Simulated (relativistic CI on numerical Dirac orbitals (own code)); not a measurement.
**Es⁴⁶⁺: computed level list**

Calculated at this level of theory: Dirac-Coulomb-Breit CI, orbitals from a KLI potential per configuration, model QED (radiative potential, 1s self-energy scaled to tabulated hydrogen-like ionisation energies), unscaled Slater integrals (own radial code, finite nucleus).

CI space (outside the closed core [Ar] 3d10 4p6 4d10): 4s2.4f7, 4s2.4f6.5s, 4s2.4f5.5s2, 4s.4f8, 4f9, 4f7.5s2. Levels of other configurations are missing.

The lowest level is 4s2.4f7 4D°_7/2, with 21 % of that term; Hund's rules for 4s2.4f7 give 8S° with J = 7/2, of which the calculation keeps J, while another term leads.

| No. | Configuration | Term | J | E (cm⁻¹) | % | jj configuration (%) |
| --- | --- | --- | --- | --- | --- | --- |
| 1 | 4s2.4f7 | 4D° | 7/2 | 0 | 21 | 4f7/2 (83) |
| 2 | 4s2.4f7 | 8S° | 7/2 | 105889 | 26 | 4f5/2^5 4f7/2^2 (69) |
| 3 | 4s2.4f7 | 4D° | 5/2 | 162219 | 20 | 4f5/2^5 4f7/2^2 (92) |
| 4 | 4s2.4f7 | 4H° | 9/2 | 163170 | 23 | 4f5/2^5 4f7/2^2 (96) |
| 5 | 4s2.4f7 | 4K° | 17/2 | 175985 | 30 | 4f5/2^5 4f7/2^2 (94) |
| 6 | 4s2.4f7 | 4D° | 7/2 | 191739 | 13 | 4f5/2^5 4f7/2^2 (78) |
| 7 | 4s2.4f7 | 4H° | 11/2 | 195014 | 17 | 4f5/2^5 4f7/2^2 (90) |
| 8 | 4s2.4f7 | 2I° | 13/2 | 201920 | 21 | 4f5/2^5 4f7/2^2 (91) |
| 9 | 4s2.4f7 | 6P° | 3/2 | 204114 | 24 | 4f5/2^5 4f7/2^2 (77) |
| 10 | 4s2.4f7 | 4G° | 9/2 | 214714 | 15 | 4f5/2^5 4f7/2^2 (90) |
| 11 | 4s2.4f7 | 4K° | 15/2 | 221734 | 22 | 4f5/2^5 4f7/2^2 (82) |
| 12 | 4s2.4f7 | 4H° | 11/2 | 243087 | 20 | 4f5/2^5 4f7/2^2 (86) |
| 13 | 4s2.4f7 | 4D° | 5/2 | 244246 | 19 | 4f5/2^5 4f7/2^2 (78) |
| 14 | 4s2.4f7 | 8S° | 7/2 | 252824 | 21 | 4f5/2^4 4f7/2^3 (54) |
| 15 | 4s2.4f7 | 4H° | 13/2 | 259743 | 20 | 4f5/2^5 4f7/2^2 (87) |
| 16 | 4s2.4f7 | 4G° | 7/2 | 270998 | 19 | 4f5/2^5 4f7/2^2 (77) |
| 17 | 4s2.4f7 | 4D° | 3/2 | 273133 | 31 | 4f5/2^5 4f7/2^2 (72) |
| 18 | 4s2.4f7 | 6D° | 9/2 | 292481 | 21 | 4f5/2^4 4f7/2^3 (74) |
| 19 | 4s2.4f7 | 4D° | 1/2 | 293400 | 58 | 4f5/2^5 4f7/2^2 (74) |
| 20 | 4s2.4f7 | 2G° | 9/2 | 300676 | 20 | 4f5/2^5 4f7/2^2 (60) |
| 21 | 4s2.4f7 | 6I° | 17/2 | 304231 | 35 | 4f5/2^4 4f7/2^3 (92) |
| 22 | 4s2.4f7 | 6P° | 5/2 | 311770 | 37 | 4f5/2^4 4f7/2^3 (80) |
| 23 | 4s2.4f7 | 6I° | 11/2 | 313813 | 38 | 4f5/2^4 4f7/2^3 (87) |
| 24 | 4s2.4f7 | 6D° | 7/2 | 320322 | 27 | 4f5/2^4 4f7/2^3 (81) |
| 25 | 4s2.4f7 | 6I° | 13/2 | 324757 | 41 | 4f5/2^4 4f7/2^3 (82) |
| 26 | 4s2.4f7 | 6I° | 15/2 | 326589 | 33 | 4f5/2^4 4f7/2^3 (78) |
| 27 | 4s2.4f7 | 6D° | 3/2 | 334673 | 18 | 4f5/2^4 4f7/2^3 (89) |
| 28 | 4s2.4f7 | 2F° | 5/2 | 336742 | 32 | 4f5/2^5 4f7/2^2 (49) |
| 29 | 4s2.4f7 | 2O° | 23/2 | 337523 | 42 | 4f5/2^4 4f7/2^3 (98) |
| 30 | 4s2.4f7 | 4N° | 19/2 | 338013 | 33 | 4f5/2^4 4f7/2^3 (98) |
| 31 | 4s2.4f7 | 6D° | 1/2 | 340491 | 55 | 4f5/2^4 4f7/2^3 (82) |
| 32 | 4s2.4f7 | 4H° | 13/2 | 349536 | 29 | 4f5/2^4 4f7/2^3 (96) |
| 33 | 4s2.4f7 | 4G° | 9/2 | 351624 | 23 | 4f5/2^4 4f7/2^3 (90) |
| 34 | 4s2.4f7 | 4K° | 11/2 | 354303 | 25 | 4f5/2^4 4f7/2^3 (94) |
| 35 | 4s2.4f7 | 6G° | 7/2 | 355065 | 30 | 4f5/2^4 4f7/2^3 (94) |
| 36 | 4s2.4f7 | 4N° | 21/2 | 358700 | 34 | 4f5/2^4 4f7/2^3 (95) |
| 37 | 4s2.4f7 | 6P° | 3/2 | 362894 | 27 | 4f5/2^4 4f7/2^3 (63) |
| 38 | 4s2.4f7 | 4L° | 15/2 | 364360 | 33 | 4f5/2^4 4f7/2^3 (91) |
| 39 | 4s2.4f7 | 4H° | 11/2 | 368118 | 35 | 4f5/2^4 4f7/2^3 (96) |
| 40 | 4s2.4f7 | 2F° | 5/2 | 370829 | 20 | 4f5/2^4 4f7/2^3 (77) |
| 41 | 4s2.4f7 | 6G° | 9/2 | 375187 | 21 | 4f5/2^4 4f7/2^3 (90) |
| 42 | 4s2.4f7 | 6G° | 11/2 | 380916 | 23 | 4f5/2^4 4f7/2^3 (90) |
| 43 | 4s2.4f7 | 6F° | 5/2 | 381369 | 28 | 4f5/2^4 4f7/2^3 (86) |
| 44 | 4s2.4f7 | 4G° | 7/2 | 382941 | 34 | 4f5/2^4 4f7/2^3 (90) |
| 45 | 4s2.4f7 | 2K° | 15/2 | 383621 | 24 | 4f5/2^4 4f7/2^3 (97) |
| 46 | 4s2.4f7 | 4I° | 15/2 | 386101 | 28 | 4f5/2^4 4f7/2^3 (95) |
| 47 | 4s2.4f7 | 4I° | 13/2 | 386292 | 16 | 4f5/2^4 4f7/2^3 (90) |
| 48 | 4s2.4f7 | 2H° | 9/2 | 390323 | 33 | 4f5/2^4 4f7/2^3 (92) |
| 49 | 4s2.4f7 | 2L° | 17/2 | 391291 | 30 | 4f5/2^4 4f7/2^3 (91) |
| 50 | 4s2.4f7 | 2M° | 19/2 | 392788 | 30 | 4f5/2^4 4f7/2^3 (96) |
| 51 | 4s2.4f7 | 6F° | 3/2 | 397369 | 31 | 4f5/2^4 4f7/2^3 (80) |
| 52 | 4s2.4f7 | 2I° | 13/2 | 397528 | 38 | 4f5/2^4 4f7/2^3 (95) |
| 53 | 4s2.4f7 | 4L° | 17/2 | 399569 | 35 | 4f5/2^4 4f7/2^3 (97) |
| 54 | 4s2.4f7 | 4H° | 9/2 | 401611 | 28 | 4f5/2^4 4f7/2^3 (93) |
| 55 | 4s2.4f7 | 4H° | 11/2 | 402486 | 28 | 4f5/2^4 4f7/2^3 (89) |
| 56 | 4s2.4f7 | 2I° | 13/2 | 403960 | 20 | 4f5/2^4 4f7/2^3 (89) |
| 57 | 4s2.4f7 | 4G° | 7/2 | 404420 | 22 | 4f5/2^4 4f7/2^3 (78) |
| 58 | 4s2.4f7 | 4D° | 1/2 | 410475 | 64 | 4f5/2^4 4f7/2^3 (80) |
| 59 | 4s2.4f7 | 4D° | 3/2 | 411191 | 39 | 4f5/2^4 4f7/2^3 (69) |
| 60 | 4s2.4f7 | 4G° | 5/2 | 414063 | 42 | 4f5/2^4 4f7/2^3 (81) |
| 61 | 4s2.4f7 | 4H° | 7/2 | 415198 | 21 | 4f5/2^4 4f7/2^3 (85) |
| 62 | 4s2.4f7 | 2G° | 7/2 | 419827 | 28 | 4f5/2^3 4f7/2^4 (53) |
| 63 | 4s2.4f7 | 2I° | 11/2 | 424614 | 23 | 4f5/2^4 4f7/2^3 (86) |
| 64 | 4s2.4f7 | 4D° | 5/2 | 428126 | 41 | 4f5/2^4 4f7/2^3 (92) |
| 65 | 4s2.4f7 | 2I° | 13/2 | 429184 | 21 | 4f5/2^4 4f7/2^3 (89) |
| 66 | 4s2.4f7 | 4K° | 15/2 | 432136 | 30 | 4f5/2^4 4f7/2^3 (94) |
| 67 | 4s2.4f7 | 2G° | 7/2 | 433281 | 23 | 4f5/2^4 4f7/2^3 (74) |
| 68 | 4s2.4f7 | 4G° | 9/2 | 437835 | 38 | 4f5/2^4 4f7/2^3 (73) |
| 69 | 4s2.4f7 | 4L° | 17/2 | 438181 | 29 | 4f5/2^4 4f7/2^3 (83) |
| 70 | 4s2.4f7 | 4L° | 19/2 | 442483 | 41 | 4f5/2^4 4f7/2^3 (75) |

Energies count from the lowest computed level; ° marks odd parity. Filled j subshells are mostly left out of the jj labels.

The mean weight of the leading LS term, summed over parents, in these 70 levels is 29 %, and that of the leading jj configuration (from the same eigenvectors) 84 %, so jj coupling describes them better and the LS labels are nominal.

At this charge energies of transitions that change n are usually good to better than 1 %, and those within a shell (Δn = 0) to a few per cent.

LS names give the leading component of a level, which can be under half, so a name can repeat, a term be missing and a line seem to break the LS rules.

Time and hardware: the run behind this took 2.3 s of wall time on one thread (processor not recorded).
